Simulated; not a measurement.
A geometry relaxed with PBE0-D3(BJ)/def2-SVP, charge 0, multiplicity 1:

```xyz
10

C     -2.0508    -0.3860    -0.6728
C     -0.7749    -0.0058    -0.4769
Si     0.1257    -0.6365     1.0594
C      1.7991     0.2312     0.7707
H     -2.5560    -1.0506     0.0403
H     -2.6473    -0.0616    -1.5346
H     -0.3182     0.6607    -1.2242
H      2.5325     0.0574     1.5714
H      1.6579     1.3205     0.6484
H      2.2319    -0.1294    -0.1817
```

### Question
Write the SMILES and the bond lengths and angles.

### Answer
`C=C[Si]C`
Bonded distances (Å): C1–C2 1.346, C1–H5 1.098, C1–H6 1.097, C2–Si3 1.889, C2–H7 1.101, Si3–C4 1.907, C4–H8 1.100, C4–H9 1.105, C4–H10 1.107. Bond angles (°): C2–C1–H5 120.9, C2–C1–H6 123.1, H5–C1–H6 116.0, C1–C2–Si3 118.4, C1–C2–H7 117.8, Si3–C2–H7 123.8, C2–Si3–C4 98.2, Si3–C4–H8 113.8, Si3–C4–H9 110.7, Si3–C4–H10 109.0, H8–C4–H9 108.8, H8–C4–H10 108.3, H9–C4–H10 106.0.
